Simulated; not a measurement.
Gas-phase electronic energies from the program, PBE0-D4/def2-TZVP geometries. CBS: MP2 limit from def2 TZ/QZ plus the TZ coupled-cluster correction, frozen cores. DFT in def2-TZVPP. Each species was taken in one conformer, which may not be the lowest.

Consider the ligand exchange at the Si–C bond: `O[SiH](O)/C=C\[SiH2]F` + `OCF` → `FCO[SiH2]F` + `C=C[SiH](O)O`.

| level | ΔE (kJ/mol) |
| --- | --- |
| r2SCAN-D4 | -95.7 |
| B2PLYP | -104.5 |
| PBE0 | -91.9 |
| MP2/def2-TZVPP | -100.6 |
| SCS-MP2/def2-TZVPP | -105.0 |
| HF/def2-QZVPP | -126.6 |
| SCS-MP2/def2-QZVPP | -105.5 |
| CCSD/CBS(def2) | -103.0 |

(1) What does CCSD(T)/CBS give? (An estimate is asked.)

Largest T1 diagnostic among the species: 0.012.

Answers

(1) The calculation gave: -99.1 kJ/mol. The listed levels differ from it by 3.4, -5.4, 7.2, -1.5, -5.9, -27.5, -6.4, -3.9 kJ/mol.

In def2-TZVPP, CCSD(T) changes the Hartree–Fock value by +25.2 kJ/mol (the triples alone add +3.9 kJ/mol) and MP2 changes it by +24.0 kJ/mol. From PBE to PBE0 (25 % exact exchange), in def2-TZVPP and without D4, ΔE moves by −4.7 kJ/mol.

CCSD(T)/CBS has its own doubt, a few kJ/mol and more with outer-core shells, so smaller differences from it don't rank the levels.

Wall-clock times of runs on species here: PBE0-D4/def2-TZVP vibrational analysis (3 runs), 24 s to 2.1 min each. They ran on 2 to 4 threads of Arm Neoverse V2 (where recorded). Some shared hosts; development build.
